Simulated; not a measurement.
Gas-phase electronic energies from the program, PBE0-D4/def2-TZVP geometries. CCSD(T)/CBS adds triple-zeta CCSD(T) − MP2 to the extrapolated MP2 energy (def2 sets, frozen cores). DFT in def2-TZVPP. Elements past krypton have def2 core potentials. For In, Se outer-core shells are correlated without core-valence functions, which leaves a few kJ/mol of doubt a bond. Scalar relativity is left out up to krypton. Each species was taken in one conformer, which may not be the lowest.

`Cc1cccc(O)c1C` + `[F][In]([F])[SeH]` → `C[Se][In]([F])[F]` + `Cc1ccccc1O`  (substitution at a C–C bond)

Task: Is it downhill or uphill in electronic energy at CCSD(T)/CBS, and by how much? (Estimate.)

Result: The calculation gave: Uphill: ΔE = +11.2 kJ/mol.

Task: What do these levels give: PBE-D4, r2SCAN-D4, PBE0-D4, CCSD/def2-TZVPP, SCS-MP2/def2-QZVPP, MP2/CBS(def2)? (An estimate is asked.)

Result: the program gave: PBE-D4 10.8, r2SCAN-D4 12.5, PBE0-D4 13.8, CCSD/def2-TZVPP 12.3, SCS-MP2/def2-QZVPP 8.9, MP2/CBS(def2) 11.1 kJ/mol.

Largest T1 diagnostic among the species: 0.015.

In def2-TZVPP, CCSD(T) changes the Hartree–Fock value by +7.6 kJ/mol (the triples alone add +0.8 kJ/mol) and MP2 changes it by +7.5 kJ/mol. The D4 term adds +3.4 kJ/mol with B3LYP and +2.3 kJ/mol with PBE0; it sums over pairs of atoms, weighted by their polarisabilities, and B3LYP, whose exchange is more repulsive, gets the larger term.

B3LYP here is the variant with VWN-RPA as its local correlation; programs differ in this.

Wall-clock times of runs on species here (5 to 19 atoms): PBE-D4/def2-TZVPP single point (4 runs), 2.1 to 16 s each on 2 to 4 threads, plus one NVIDIA H100 GPU for 2 of the runs; PBE0-D4/def2-TZVP vibrational analysis (3 runs), 89 s to 2.7 min each on 2 to 4 threads, plus one NVIDIA H100 GPU for one of the runs. They ran on AMD EPYC 7R13 or Arm Neoverse V2. The hosts and some GPUs were shared with other jobs. The program was a development build.
